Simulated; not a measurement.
Values are calculated unless marked as measured or tabulated.
Exchange-correlation energy per electron (eV) across the periodic table, ions of charge +1 in their NIST ground configurations, period by period with the f blocks last; some elements are not shown. Level of theory: Dirac Kohn-Sham, PBEsol, spin-unpolarised, spherical densities, finite nucleus; open shells fill j = l - 1/2 first; Fermi nuclear charge, rms radius of each element as measured or else 0.836 A^(1/3) + 0.57 fm (a radial shooting solver on a logarithmic mesh with Libxc functionals).

Li -21.69  Be -21.71  B -23.15  C -24.93  N -27.06  O -29.43  F -31.98  Ne -34.67
Mg -38.82  Al -40.23  Si -41.58  P -42.98  S -44.43  Cl -45.93  Ar -47.46
K -49.04  Ca -50.07  Sc -51.43  Ti -52.86  V -54.59  Cr -56.11  Mn -57.39  Fe -58.98  Co -60.87  Ni -62.52  Cu -64.19  Zn -65.61  Ga -66.99  Ge -68.28  As -69.57  Se -70.85  Br -72.13  Kr -73.41
Rb -74.69  Sr -75.73  Zr -78.04  Nb -79.33  Mo -80.54  Tc -81.63  Ru -82.99  Rh -84.24  Pd -85.51  Ag -86.78  Cd -87.91  In -89.02  Sn -90.09  Sb -91.17  Te -92.23  I -93.30  Xe -94.37
Cs -95.44  Ba -96.39  Lu -115.6  Hf -116.8  Ta -118.1  W -119.3  Re -120.5  Os -121.8  Ir -123.0  Pt -124.3  Au -125.6  Hg -126.7  Tl -127.9  Pb -129.1  Bi -130.3  Po -131.4  At -132.6  Rn -133.8
Fr -134.9  Ra -136.1  Lr -156.2  Rf -157.6  Db -159.0  Sg -160.5  Bh -161.9  Hs -163.4
La -97.44  Ce -98.64  Pr -99.96  Nd -101.2  Pm -102.5  Sm -103.7  Eu -105.0  Gd -106.2  Tb -107.6  Dy -108.9  Ho -110.3  Er -111.6  Tm -113.0  Yb -114.4
Ac -137.2  Th -138.3  Pa -139.6  U -140.9  Np -142.2  Pu -143.6  Am -144.9  Cm -146.2  Bk -147.7  Cf -149.0  Es -150.4  Fm -151.9  Md -153.3  No -154.8

Run times: 104 timed runs behind this took 0.04 to 5.3 s of wall time each (median 0.19 s), on one thread (processor not recorded).
